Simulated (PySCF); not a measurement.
# Correlation energy of Md⁵⁸⁺ (mendelevium, charge +58)

Starting occupation: [Kr] 4d7, 4d3/2 with m_j = -3/2, -1/2, +1/2, +3/2, 4d5/2 with m_j = +1/2, +3/2, +5/2. Calculation: PySCF 2.14, in an uncontracted even-tempered set (16 s from 9.9 bohr⁻², ratio 2.8; 14 p from 13 bohr⁻², ratio 2.8; 9 d from 13 bohr⁻², ratio 2.8; 3 f from 52 bohr⁻², ratio 3); X2C-1e with screened-nucleus spin-orbit coupling, Gaussian nucleus. Frozen: [Ar] 3d10; 15 electrons correlated; the 90 highest virtual spinors left out.

MP2 pair energies summed by pair of shells (mhartree):

| pair | energy | share (%) |
| --- | --- | --- |
| 4d3/2-4p3/2 | -52.98 | 17.5 |
| 4d5/2-4p3/2 | -48.53 | 16.0 |
| 4d3/2-4d5/2 | -46.44 | 15.3 |
| 4d3/2-4d3/2 | -31.68 | 10.4 |
| 4p3/2-4p3/2 | -20.05 | 6.6 |
| 4p1/2-4p3/2 | -15.46 | 5.1 |
| 4d3/2-4s1/2 | -14.83 | 4.9 |
| 4d3/2-4p1/2 | -13.96 | 4.6 |
| 4p3/2-4s1/2 | -13.40 | 4.4 |
| 4d5/2-4p1/2 | -10.82 | 3.6 |
| 4d5/2-4s1/2 | -10.32 | 3.4 |
| 4d5/2-4d5/2 | -9.58 | 3.2 |
| 4p1/2-4s1/2 | -7.37 | 2.4 |
| 4p1/2-4p1/2 | -4.43 | 1.5 |
| 4s1/2-4s1/2 | -3.42 | 1.1 |

Total MP2 correlation energy: -303.27 mhartree.

At this charge the one-electron X2C treatment keeps the bare 1/r₁₂, with no two-electron picture change or Breit term. The effect here is smaller than on the frozen 1s shell.

The PySCF run behind this needed 1.5 s of wall time on one thread of Arm Neoverse V1. The host was shared with other jobs, which can slow a run. Work shared with other runs, such as the integrals, isn't counted.
